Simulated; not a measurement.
Results of a calculation; reference values are marked as such.
The einsteinium ion Es87+, configuration [Ne] 3s2.

Level of theory: Dirac Kohn-Sham, PBE, spin-unpolarised, spherical densities, point nucleus (a radial shooting solver on a logarithmic mesh with Libxc functionals).

Energy parts (eV):
| part | energy |
|---|---|
| total | -619009.54 |
| kinetic | 859323.64 |
| electron-nucleus | -1511039.57 |
| Hartree | 38823.39 |
| exchange-correlation | -6117.00 |

Orbitals (lengths in bohr, moments of r in powers of bohr; r(max) is where P^2 peaks):
| orbital | occ. | eigenvalue (eV) | r(max) | <r^4> | <r> | small-component weight |
|---|---|---|---|---|---|---|
| 1s1/2 | 2 | -148267.1 | 0.007030 | 1.297e-07 | 0.01215 | 1.52e-01 |
| 2s1/2 | 2 | -35501.97 | 0.04289 | 0.00001604 | 0.04962 | 3.72e-02 |
| 2p1/2 | 2 | -34729.04 | 0.02988 | 8.892e-06 | 0.03971 | 3.71e-02 |
| 2p3/2 | 4 | -29015.62 | 0.03960 | 0.00001878 | 0.05058 | 3.06e-02 |
| 3s1/2 | 2 | -14445.60 | 0.1170 | 0.0004434 | 0.1223 | 1.48e-02 |

The highest occupied level is 3s1/2 at -14445.6 eV. For comparison, the ionisation energy in NIST's Atomic Spectra Database is 14460 eV (theoretical). In exact Kohn-Sham theory the highest level is minus the ionisation energy, but local and semilocal functionals leave it too shallow, through self-interaction and a potential that decays too fast; potentials with the right tail come closer. The density falls to 0.001 e/bohr^3 at r = 0.38 bohr. Summed over all electrons, <r^2> = 0.05735 bohr^2, which gives a Langevin (diamagnetic) susceptibility term of -0.0454 x 10^-6 cm^3/mol.

The calculation behind this took 0.05 s on one thread (processor not recorded).
